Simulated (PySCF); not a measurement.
SMILES Cc1ccsc1-c1ccccc1F (C11H9FS) (GFN2-xTB optimised geometry):

```
22

C      0.497    -1.836    -0.056
C      1.300    -0.578     0.000
C      2.718    -0.578     0.000
C      3.258     0.665     0.000
S      2.055     1.889    -0.010
C      0.788     0.692     0.006
C     -0.598     1.136    -0.008
C     -1.004     2.166    -0.859
C     -2.317     2.592    -0.893
C     -3.265     2.003    -0.072
C     -2.888     0.997     0.799
C     -1.570     0.584     0.826
F     -1.223    -0.362     1.726
H      0.326    -2.221     0.949
H     -0.470    -1.660    -0.521
H      1.033    -2.592    -0.625
H      3.303    -1.481    -0.003
H      4.292     0.945     0.003
H     -0.266     2.624    -1.501
H     -2.604     3.387    -1.565
H     -4.292     2.331    -0.101
H     -3.597     0.534     1.468
```

Level of theory: CAM-B3LYP/def2-SVP (PySCF 2.14.0).

Task: What are the frontier orbital energies and the dipole moment?

Result: HOMO-2 -8.53 eV, HOMO-1 -8.15 eV, HOMO -7.41 eV, LUMO 0.16 eV, LUMO+1 0.95 eV; dipole moment 0.98 D.

On the same geometry PBE/def2-SVP (PySCF) gives HOMO-2 -6.21 eV, HOMO-1 -5.91 eV, HOMO -5.30 eV, LUMO -1.71 eV, LUMO+1 -1.09 eV; dipole moment 0.79 D.

Meta-Löwdin charges at CAM-B3LYP/def2-SVP: C1 -0.29, C2 0.01, C3 -0.14, C4 -0.23, S5 0.24, C6 -0.13, C7 -0.03, C8 -0.10, C9 -0.11, C10 -0.09, C11 -0.14, C12 0.28, F13 -0.27, H14 0.11, H15 0.11, H16 0.10, H17 0.11, H18 0.12, H19 0.11, H20 0.11, H21 0.11, H22 0.12.
